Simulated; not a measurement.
Input (CCSD(T)/def2-SVPD):

Input:
```yaml
crystal:
  periodic: [false, false, false]
  atoms:
    - {symbol: Cu, position_ang: [-0.00000000, -0.00000000, -1.58419516]}
    - {symbol: I, position_ang: [0.00000000, 0.00000000, 0.86682377]}
basis:
  gaussian:
    orbitals: def2-SVPD
total_charge: 1
magnetization: {spin_polarized: true, initial_magnetization: 1}
correlation: {method: ccsd_t, electrons: outside_noble_gas}
output: {forces: true}
```

Output:

```
WARN dft: RAYON_NUM_THREADS=1 ignored (pool sized by the plan → 1); use --threads N
Functional definition: HF
integrals: 0.08 GiB planned
805 factors; integrals over basis functions are off by at most 4.2e-4 eV
mean field: 0.34 GiB planned
mean field evaluation 1: about -52644.5804 eV, gradient 6.1e1 eV
mean field evaluation 2: about -52644.6994 eV, gradient 6.1e1 eV
mean field evaluation 4: about -52657.1784 eV, gradient 7.5e0 eV
mean field evaluation 8: about -52657.6856 eV, gradient 8.9e-1 eV
mean field evaluation 16: about -52657.6954 eV, gradient 2.5e-6 eV
mean field evaluation 32: about -52656.6464 eV, gradient 3.2e-2 eV
mean field evaluation 64: about -52655.6758 eV, gradient 3.3e0 eV
mean field evaluation 96: about -52655.7475 eV, gradient 7.3e-1 eV
mean field evaluation 128: about -52656.6595 eV, gradient 2.4e0 eV
mean field evaluation 160: about -52656.6463 eV, gradient 3.3e-2 eV
mean field evaluation 192: about -52657.0184 eV, gradient 4.5e0 eV
mean field evaluation 224: about -52656.7517 eV, gradient 7.7e-1 eV
mean field evaluation 256: about -52656.5515 eV, gradient 1.4e0 eV
mean field evaluation 288: about -52656.6523 eV, gradient 1.4e0 eV
mean field evaluation 320: about -52648.9561 eV, gradient 4.1e1 eV
mean field evaluation 352: about -52655.4798 eV, gradient 1.6e-3 eV
mean field evaluation 384: about -52655.4592 eV, gradient 6.1e-1 eV
mean field evaluation 416: about -52655.3255 eV, gradient 2.1e0 eV
mean field evaluation 448: about -52655.3371 eV, gradient 6.5e-1 eV
mean field evaluation 480: about -52655.5515 eV, gradient 6.2e-1 eV
mean field evaluation 512: about -52655.5057 eV, gradient 4.0e-3 eV
mean field evaluation 544: about -52657.6935 eV, gradient 5.2e-1 eV
mean field evaluation 576: about -52653.1559 eV, gradient 2.5e1 eV
mean field evaluation 608: about -52656.5467 eV, gradient 1.8e-3 eV
mean field evaluation 640: about -52656.6465 eV, gradient 5.6e-3 eV
mean field evaluation 672: about -52655.4184 eV, gradient 1.0e-2 eV
mean field evaluation 704: about -52655.4179 eV, gradient 7.1e-3 eV
mean field evaluation 736: about -52655.4802 eV, gradient 4.2e-2 eV
mean field evaluation 768: about -52655.3563 eV, gradient 9.3e-2 eV
mean field evaluation 800: about -52655.3566 eV, gradient 8.6e-3 eV
mean field evaluation 832: about -52655.3562 eV, gradient 1.6e-3 eV
mean field evaluation 864: about -52655.5392 eV, gradient 8.2e-1 eV
mean field evaluation 896: about -52653.8899 eV, gradient 1.5e-2 eV
mean field evaluation 928: about -52653.7131 eV, gradient 5.7e0 eV
mean field evaluation 960: about -52657.6525 eV, gradient 1.8e0 eV
mean field evaluation 992: about -52656.7209 eV, gradient 8.0e-1 eV
mean field evaluation 1024: about -52655.6990 eV, gradient 6.3e-2 eV
mean field evaluation 1056: about -52655.7284 eV, gradient 3.0e0 eV
mean field evaluation 1088: about -52655.7353 eV, gradient 2.8e0 eV
mean field evaluation 1120: about -52655.7357 eV, gradient 2.8e0 eV
mean field evaluation 1152: about -52655.9007 eV, gradient 1.8e0 eV
mean field evaluation 1184: about -52655.7592 eV, gradient 3.1e0 eV
mean field evaluation 1216: about -52655.7592 eV, gradient 3.1e0 eV
mean field evaluation 1248: about -52655.4671 eV, gradient 3.9e0 eV
mean field evaluation 1280: about -52655.6598 eV, gradient 3.2e0 eV
mean field evaluation 1312: about -52655.7345 eV, gradient 3.5e0 eV
mean field evaluation 1344: about -52650.4959 eV, gradient 1.7e1 eV
mean field evaluation 1376: about -52651.1106 eV, gradient 3.8e1 eV
mean field evaluation 1408: about -52656.5350 eV, gradient 6.7e-1 eV
mean field -52657.69538659 eV, -1935.1346127893 hartree, gradient 2.7e-6 eV, S^2 0.757412; 24 other end points of the search recorded, 0 dependent functions left out
determinant -52657.69538659 eV, -1935.1346127893 hartree, with singles and doubles -52667.21211659 eV, -1935.4843461660 hartree
determinant -52656.74381678 eV, -1935.0996432438 hartree, with singles and doubles -52665.66667417 eV, -1935.4275522047 hartree
determinant -52656.66959220 eV, -1935.0969155408 hartree, with singles and doubles -52666.20426769 eV, -1935.4473084021 hartree
determinant -52656.64647583 eV, -1935.0960660300 hartree, with singles and doubles -52664.66625765 eV, -1935.3907875759 hartree
determinant -52656.54669472 eV, -1935.0923991415 hartree, with singles and doubles -52664.80620445 eV, -1935.3959305258 hartree
determinant -52655.70260513 eV, -1935.0613794214 hartree, with singles and doubles -52663.49749555 eV, -1935.3478363609 hartree
determinant -52655.55820693 eV, -1935.0560728855 hartree, with singles and doubles -52663.30646432 eV, -1935.3408160926 hartree
determinant -52655.50570155 eV, -1935.0541433482 hartree, with singles and doubles -52663.22319048 eV, -1935.3377558355 hartree
determinant -52655.48119700 eV, -1935.0532428229 hartree, with singles and doubles -52663.18442217 eV, -1935.3363311262 hartree
determinant -52655.47976934 eV, -1935.0531903572 hartree, with singles and doubles -52663.18292885 eV, -1935.3362762479 hartree
determinant -52655.43419745 eV, -1935.0515156209 hartree, with singles and doubles -52663.17527917 eV, -1935.3359951272 hartree
determinant -52655.43126000 eV, -1935.0514076719 hartree, with singles and doubles -52663.21356694 eV, -1935.3374021767 hartree
determinant -52655.41838594 eV, -1935.0509345587 hartree, with singles and doubles -52663.13766923 eV, -1935.3346129873 hartree
determinant -52655.41795212 eV, -1935.0509186163 hartree, with singles and doubles -52663.14455642 eV, -1935.3348660869 hartree
determinant -52655.35659832 eV, -1935.0486639058 hartree, with singles and doubles -52663.05467692 eV, -1935.3315630761 hartree
determinant -52655.35624757 eV, -1935.0486510159 hartree, with singles and doubles -52663.06276615 eV, -1935.3318603499 hartree
determinant -52655.30877206 eV, -1935.0469063229 hartree, with singles and doubles -52662.98293761 eV, -1935.3289267051 hartree
18 core orbitals not correlated
reference -52657.69538659 eV, -1935.1346127893 hartree; 9, 8 occupied and 42, 43 virtual orbitals, 805 factors
densities: 0.28 GiB planned
second order -10.09291976 eV of doubles, -0.00000000 eV of singles
coupled cluster: 0.22 GiB planned
cycle   1  -9.52126012 eV  change   -9.0e-2 eV  update   2.5e-2
cycle   2  -9.53707190 eV  change   -1.6e-2 eV  update   8.8e-3
cycle   3  -9.53352504 eV  change    3.5e-3 eV  update   7.1e-3
cycle   4  -9.53859662 eV  change   -5.1e-3 eV  update   2.6e-3
cycle   5  -9.53853988 eV  change    5.7e-5 eV  update   2.2e-3
cycle   6  -9.53850042 eV  change    3.9e-5 eV  update   1.3e-3
cycle   7  -9.53963392 eV  change   -1.1e-3 eV  update   7.8e-4
cycle   8  -9.53959974 eV  change    3.4e-5 eV  update   2.1e-4
cycle   9  -9.53959845 eV  change    1.3e-6 eV  update   1.1e-4
cycle  10  -9.53963225 eV  change   -3.4e-5 eV  update   5.3e-5
cycle  11  -9.53961755 eV  change    1.5e-5 eV  update   3.6e-5
cycle  12  -9.53961975 eV  change   -2.2e-6 eV  update   2.0e-5
cycle  13  -9.53962587 eV  change   -6.1e-6 eV  update   8.7e-6
cycle  14  -9.53962594 eV  change   -6.9e-8 eV  update   4.1e-6
cycle  15  -9.53962546 eV  change    4.9e-7 eV  update   1.9e-6
cycle  16  -9.53962613 eV  change   -6.8e-7 eV  update   8.5e-7
cycle  17  -9.53962605 eV  change    8.1e-8 eV  update   4.0e-7
perturbative correction -0.37718860 eV, -0.0138614255 hartree
the calculation of the forces begins
Total energy: -52667.61220125 eV, -1935.4990490060 hartree
Atom 0 at    -0.000000    -0.000000    -1.584195 Å, force    -0.000000     0.000000    -0.591616 eV/Å
Atom 1 at     0.000000     0.000000     0.866824 Å, force    -0.000000    -0.000000     0.591616 eV/Å
Dipole moment:    -0.000000     0.000000    -0.877367 e Å
```
